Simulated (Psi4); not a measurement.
The Psi4 input:
```
memory 2 GB

molecule {
-1 2
  C    -0.55554107    0.10422483    0.16870758
  O     0.70198348   -0.13609890   -0.11107784
  H    -1.32265872   -0.67187106   -0.10075169
  H    -0.95996269    1.13531329   -0.02287105
}

set basis def2-sv(p)
set reference uks

energy('r2scan')
print_variables()
```

### Question
What does this run give for the total energy, nuclear repulsion energy?

### Answer

| Item | Result |
|---|---|
| total energy | -114.2885 Eh |
| nuclear repulsion energy | 29.3614 Eh |

A gas-phase anion may not be bound at this level; its total energy then depends strongly on the basis, which has no diffuse functions here.

The total energy belongs to the state on which the SCF converged, which isn't shown to be the lowest. The nuclear repulsion energy follows from the geometry alone.
